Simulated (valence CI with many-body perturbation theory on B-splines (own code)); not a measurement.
# Ac⁸³⁺: what the settings do

Calculated by configuration interaction combined with many-body perturbation theory (CI+MBPT): four valence electrons over a frozen Dirac-Fock core [He], a basis of 6 s, 6 p, 5 d, 3 f, 1 g functions for each j, with the one-electron correlation potential Σ1, the two-electron term Σ2, the three-electron term Σ3, Breit, model QED; selected CI, second order for the rest, scaled by the run's own slope (own B-spline code, finite nucleus).

No measured spectrum was set against this ion. As an estimate, large intervals hold to a few tenths of a per cent, small ones and those within an open d or f shell to about a per cent.

The reference run has the lowest level (2s^2 2p1/2^2) J=0 and an ionisation energy of 28615.0 eV. Its largest variational space holds 7305 state functions.

Levels are named by their leading jj configuration (3d3/2^4 stands for four electrons in 3d with j = 3/2), which in mixed levels can hold well under half, so a name can repeat and another be missing. Letters in brackets count levels of one name in rising energy.

Changed runs:
A. hole-hole ladder in Σ2 on → off
B. size limit of the variational space 10000 → 3000; second order for the rest on → off
C. screening of Σ1 on → off
D. highest l in the core sums 6 → 2 (bad on purpose)

Excitation energies of the reference run in eV, and shifts in cm⁻¹:

| Level | Reference | A | B | C | D |
| --- | --- | --- | --- | --- | --- |
| (2s^2 2p1/2 2p3/2) J=1 | 3389.4 | -64 | +478 | +0.1 | +300 |
| (2s^2 2p1/2 2p3/2) J=2 | 3406.5 | -64 | +703 | +0.1 | +300 |
| (2s 2p1/2^2 2p3/2) J=2 | 3805.6 | -285 | +496 | -0.3 | -376 |
| (2s 2p1/2^2 2p3/2) J=1 | 3919.4 | -285 | +659 | -0.3 | -376 |
| (2s^2 2p3/2^2) J=2 | 6839.1 | -87 | +446 | +0.2 | +591 |
| (2s^2 2p3/2^2) J=0 | 6922.1 | +3.1 | -0.4 | +0.1 | +591 |
| (2s 2p1/2 2p3/2^2) J=2 [a] | 7161.5 | -354 | +393 | -0.2 | -76 |
| (2s 2p1/2 2p3/2^2) J=3 | 7208.1 | -354 | +340 | -0.2 | -76 |
| (2s 2p1/2 2p3/2^2) J=0 | 7299.2 | -261 | -0.2 | -0.2 | -75 |
| (2s 2p1/2 2p3/2^2) J=1 [a] | 7328.1 | -352 | +571 | -0.2 | -76 |
| (2s 2p1/2 2p3/2^2) J=2 [b] | 7333.9 | -354 | +500 | -0.2 | -76 |
| (2s 2p1/2 2p3/2^2) J=1 [b] | 7340.4 | -263 | +642 | -0.2 | -75 |
| Ionisation energy (eV) | 28615.0 | -0.0078 | 0 | -0.0008 | +0.086 |

Run times: 4 timed runs behind this needed 3.3 to 6.5 s of wall time each, on one thread of Arm Neoverse V1. The hosts were shared with other jobs, which can slow a run.
